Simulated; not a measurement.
Gas-phase electronic energies from the program, PBE0-D4/def2-TZVP geometries. CBS: MP2 limit from def2 TZ/QZ plus the TZ coupled-cluster correction, frozen cores. Functionals use def2-TZVPP. B3LYP here is the variant with VWN-RPA as its local correlation; programs differ in this. For Ge outer-core shells are correlated without core-valence functions, which leaves a few kJ/mol of doubt a bond. Scalar relativity is left out up to krypton. One conformer a species, not always the lowest.

Reaction (redistribution): `O[SiH2]/N=C/F` + `B[S][GeH3]` → `O[SiH2][S][GeH3]` + `BN=CF`

**Question.** Is it downhill or uphill in electronic energy at CCSD(T)/CBS, and by how much? (Estimate.)

**Answer.** The program gave: Downhill: ΔE = -23.6 kJ/mol.

**Question.** What do these levels give: PBE-D4, PBE0-D4, B3LYP-D4, ωB97X-V, ωB97M-V, B2PLYP, B3LYP, HF/def2-TZVPP, HF/def2-QZVPP, SCS-MP2/def2-QZVPP, HF/CBS(def2), MP2/CBS(def2)? (Estimate.)

**Answer.** The calculation gave: PBE-D4 -39.2, PBE0-D4 -34.4, B3LYP-D4 -32.7, ωB97X-V -25.1, ωB97M-V -27.3, B2PLYP -24.7, B3LYP -30.0, HF/def2-TZVPP -12.6, HF/def2-QZVPP -12.5, SCS-MP2/def2-QZVPP -20.4, HF/CBS(def2) -12.5, MP2/CBS(def2) -24.3 kJ/mol.

Largest T1 diagnostic among the species: 0.015.

In def2-TZVPP, CCSD(T) changes the Hartree–Fock value by −7.1 kJ/mol (the triples alone add −0.8 kJ/mol) and MP2 changes it by −7.7 kJ/mol. From PBE to PBE0 (25 % exact exchange), in def2-TZVPP and without D4, ΔE moves by +4.7 kJ/mol.

Wall-clock times of runs on species here (7 to 10 atoms): PBE-D4/def2-TZVPP single point (4 runs), 1 to 3.3 s each on 2 to 4 threads; PBE0-D4/def2-TZVP vibrational analysis (3 runs), 62 s to 2.8 min each on 2 threads. They ran on AMD EPYC 9R45 or Arm Neoverse V1. The hosts were shared, so the times are rough. The program was a development build.
